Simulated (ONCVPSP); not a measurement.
**How hard is this americium ONCV potential?**

```
Element                 : Am (Z = 95)
Generator               : ONCVPSP 4.0.1
Type                    : optimised norm-conserving Vanderbilt (ONCV)
Functional              : PBEsol
Relativity              : scalar-relativistic
Frozen core             : [Xe] 4f14 5d10
Valence charge          : 17
Reference configuration : 5f7 6s2 6p6 7s0.5 (charge +1.5)
Partial waves           : 6s+7s: rc 2.35 bohr, ncon 4, nbas 7, qcut 6.5 1/bohr, 3 projectors, debl 3 Ha; 6p: rc 2.20 bohr, ncon 4, nbas 8, qcut 6.7 1/bohr, 2 projectors, debl 1.7 Ha; d scattering state at 0.09 Ha: rc 1.80 bohr, ncon 4, nbas 8, qcut 5.1 1/bohr, 1 projector; 5f: rc 1.35 bohr, ncon 4, nbas 9, qcut 13.1 1/bohr, 2 projectors, debl 3.5 Ha
Local potential         : polynomial inside 0.95 bohr (lpopt 5, dvloc0 1 Ha)
Core correction         : Teter function, fcfact 2.75, rcfact 1.3
```

In the d channel the program set the typed energies aside and used 0.050 Ha.

Task: For each optimised wave give the share of its norm inside rc, the residual kinetic energy above qcut (Ha) and the cutoffs (Ha) for errors of 10, 1, 0.1 and 0.01 mHa per electron.

Result:

| wave | norm inside rc | residual KE | 10 mHa | 1 mHa | 0.1 mHa | 0.01 mHa |
| --- | --- | --- | --- | --- | --- | --- |
| 6s | 0.971 | 7.6e-08 | 9.2 | 12.5 | 15.0 | 17.0 |
| 7s | 0.117 | 6.4e-08 | 8.1 | 11.8 | 14.8 | 17.1 |
| s projector 3 | 0.114 | 1.6e-06 | 11.7 | 15.5 | 18.1 | 19.7 |
| 6p | 0.807 | 1.7e-07 | 10.1 | 14.0 | 17.0 | 19.1 |
| p projector 2 | 0.069 | 4.0e-07 | 8.3 | 13.5 | 17.0 | 19.4 |
| d projector 1 | 0.074 | 3.0e-05 | 3.6 | 5.2 | 10.6 | 43.0 |
| 5f | 0.612 | 2.4e-07 | 50.2 | 61.0 | 69.7 | 76.5 |
| f projector 2 | 0.065 | 6.1e-07 | 48.2 | 60.7 | 70.5 | 78.2 |

The occupied waves need 61 Ha and 70 Ha for 1 and 0.1 mHa. Note: ghosts flagged at negative energy: s at -443.9 eV, p at -190.2 eV, d at -71.1 eV; GHOST(+) flagged for s at 307.6 eV. A true bound ghost makes a file unfit for plane-wave use.

Cost: the ONCVPSP run behind this took 8.8 s of wall time on one thread (processor not recorded).
